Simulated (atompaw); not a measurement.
# Cutoff test, Co (Z = 27), PAW (atompaw)

atompaw 4.2.0.5 input, output lines left out:

```
Co 27
GGA-PBE scalarrelativistic loggrid 1500 logderivrange -10 5 376
4 4 3 0 0 0
4 0 1
4 1 1
3 2 7
0 0 0
c
c
v
v
c
v
v
v
2
1.65 1.50 1.40 1.30
n
n
y
4.35
n
bloechl sinc
3 0 troulliermartins
```

The pseudo-atom Hamiltonian at the reference potential is diagonalised in spherical Bessel functions j_l(qr) that vanish at 20 bohr, with q² up to the cutoff. All-electron valence levels (Ry): 3s -7.6634, 4s -0.4868, 3p -4.9613, 4p -0.1558, 3d -0.7359.

Question: How do the lowest levels (Ry) of each channel move with the cutoff, and are there ghosts?

Answer:

| cutoff (Ry) | s #1 | s #2 | s #3 | p #1 | p #2 | p #3 | d #1 | f #1 | Σ f·Δε (mRy) |
| --- | --- | --- | --- | --- | --- | --- | --- | --- | --- |
| 8 | -4.9217 | -0.3299 | -0.0117 | -1.7819 | -0.0527 | 0.0523 | 0.0303 | 0.0927 | 30183.4 |
| 15 | -6.6475 | -0.4372 | -0.0233 | -3.3127 | -0.0953 | 0.0349 | 0.0172 | 0.0927 | 17305.5 |
| 25 | -7.4962 | -0.4779 | -0.0273 | -4.3761 | -0.1289 | 0.0263 | -0.2426 | 0.0927 | 7335.1 |
| 40 | -7.6558 | -0.4860 | -0.0280 | -4.8631 | -0.1493 | 0.0223 | -0.6009 | 0.0927 | 1556.8 |
| 55 | -7.6580 | -0.4865 | -0.0281 | -4.9522 | -0.1548 | 0.0213 | -0.7072 | 0.0927 | 267.9 |
| 80 | -7.6616 | -0.4866 | -0.0281 | -4.9608 | -0.1557 | 0.0211 | -0.7347 | 0.0927 | 15.8 |
| 110 | -7.6632 | -0.4867 | -0.0281 | -4.9611 | -0.1557 | 0.0211 | -0.7359 | 0.0927 | 1.7 |
| 160 | -7.6634 | -0.4868 | -0.0281 | -4.9613 | -0.1558 | 0.0211 | -0.7359 | 0.0927 | 0.0 |
| 400 | -7.6634 | -0.4868 | -0.0281 | -4.9613 | -0.1558 | 0.0211 | -0.7359 | 0.0927 | 0.0 |

Result: no extra level below or beside the all-electron valence levels (s, p, d, f tested); 10 mRy is reached at 90 Ry and 1 mRy at 120 Ry.

Timing: the atompaw run behind this took 6.9 s of wall time on one thread (processor not recorded).
